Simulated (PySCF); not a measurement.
# Simulated characterisation data

Theoretical values (PySCF): shieldings: GIAO PBE0/pcSseg-1, coordinates at the GFN2-xTB level. Non-relativistic, fast rotation and ring inversion assumed for equivalent nuclei, gas phase, one conformer.

Scale: $^{1}$H, $^{13}$C vs TMS (reference shieldings calculated alike). Splittings of carbon signals by F and P are missing where no couplings were computed. Where no couplings were computed, multiplicities follow the n + 1 count of equivalent neighbours, and m marks all less simple cases (inequivalent or close neighbours, rings, F or P nearby). Shifts are as computed. Against solution values, carbons near 30 ppm lie about +3 ppm off and those near 130 ppm about +5 ppm; carbons on Cl a further +6 ppm (rms about the fit 2.1 ppm; single classes can miss by 10 ppm). Of 1328 compounds with measured shifts, 309 miss one by over three times the rms of a fit or turn the order of signals round; such compounds aren't used in these exercises. Signals without a measured value on file couldn't be tested in this way; 1H shifts scatter by 0.2 ppm about their fit, and single ones miss by 0.5 ppm. Carbons bonded to Cl come out too deshielded.

**1.** SMILES COc1cc(=O)c1=O, C5H4O3. $^{1}$H NMR (600 MHz, computed): δ 8.79 (s, 1H), 4.16 (s, 3H). $^{13}$C{$^{1}$H} NMR (computed): δ 213.9 (C), 199.8 (C), 194.9 (C), 171.3 (CH), 60.6 (CH3).

**2.** `O=C[C@@H]1C=COC1=O`, C5H4O3. $^{1}$H NMR (600 MHz, computed): δ 9.87 (d, 1H), 6.95 (d, 1H), 5.95 (m, 1H), 4.13 (m, 1H). $^{13}$C{$^{1}$H} NMR (computed): δ 198.8, 173.9, 152.2, 114.3, 63.0.

**3.** `Cl/C(C)=C\F`, C3H4ClF. $^{1}$H NMR (600 MHz, computed): δ 7.06 (m, 1H), 1.93 (s, 3H). $^{13}$C{$^{1}$H} NMR (computed): δ 153.3, 127.0, 22.1.

Run times: 3 timed runs behind this (PBE0/pcSseg-1 NMR shielding; inputs of 9 to 12 atoms) needed 7.3 to 55 s of wall time each, on one thread of various AMD EPYC, Arm Neoverse and Intel Xeon processors. The hosts were shared, so the times are rough.
